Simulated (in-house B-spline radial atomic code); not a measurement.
Orbital energies and mean radii along the 91-electron series, configuration [Rn] 5f5. The effective charge is n√(-2ε), a non-relativistic measure. Computed with a radial B-spline atomic code at the basis-set limit: Dirac-Hartree-Fock, average of the configuration, finite nuclei.

For ions that NIST doesn't list, the configuration is carried over from the isoelectronic series.

| ion | Z | energy of 5f7/2 (Eh) | mean radius of 5f7/2 (bohr) | energy of 6p3/2 (Eh) | mean radius of 6p3/2 (bohr) | energy of 5d5/2 (Eh) | mean radius of 5d5/2 (bohr) | effective charge of 5f7/2 |
| --- | --- | --- | --- | --- | --- | --- | --- | --- |
| Cf7+ | 98 | -4.1337 | 0.98948 | -4.2202 | 1.483 | -9.0348 | 0.77276 | 14.376 |
| Es8+ | 99 | -4.9936 | 0.94418 | -4.9092 | 1.4267 | -10.101 | 0.75409 | 15.801 |
| Fm9+ | 100 | -5.9042 | 0.90452 | -5.6344 | 1.3755 | -11.217 | 0.7363 | 17.182 |
| Md10+ | 101 | -6.8638 | 0.86929 | -6.3951 | 1.3285 | -12.382 | 0.71935 | 18.525 |
| No11+ | 102 | -7.8714 | 0.83762 | -7.1905 | 1.2853 | -13.594 | 0.70318 | 19.839 |
| Lr12+ | 103 | -8.9257 | 0.80891 | -8.02 | 1.2453 | -14.853 | 0.68775 | 21.126 |
| Rf13+ | 104 | -10.026 | 0.78266 | -8.8832 | 1.2082 | -16.159 | 0.67301 | 22.39 |
| Db14+ | 105 | -11.172 | 0.75853 | -9.7798 | 1.1736 | -17.509 | 0.65892 | 23.634 |
| Sg15+ | 106 | -12.362 | 0.73621 | -10.709 | 1.1412 | -18.905 | 0.64544 | 24.862 |
| Bh16+ | 107 | -13.596 | 0.71548 | -11.672 | 1.1109 | -20.344 | 0.63252 | 26.073 |
| Hs17+ | 108 | -14.874 | 0.69615 | -12.667 | 1.0823 | -21.828 | 0.62014 | 27.271 |
| Mt18+ | 109 | -16.196 | 0.67805 | -13.694 | 1.0553 | -23.355 | 0.60825 | 28.457 |
| Ds19+ | 110 | -17.56 | 0.66106 | -14.753 | 1.0299 | -24.925 | 0.59684 | 29.631 |
| Rg20+ | 111 | -18.966 | 0.64506 | -15.845 | 1.0057 | -26.538 | 0.58587 | 30.795 |
| Cn21+ | 112 | -20.415 | 0.62995 | -16.968 | 0.98283 | -28.194 | 0.57531 | 31.949 |

**Question.** How does the screening of 5f7/2 change?

**Answer.** Z less the effective charge goes from 83.62 at Z = 98 to 80.05 at Z = 112.

Timing: 15 timed runs behind this took 1.2 to 2.5 s of wall time each (median 1.4 s), on one thread (processor not recorded).
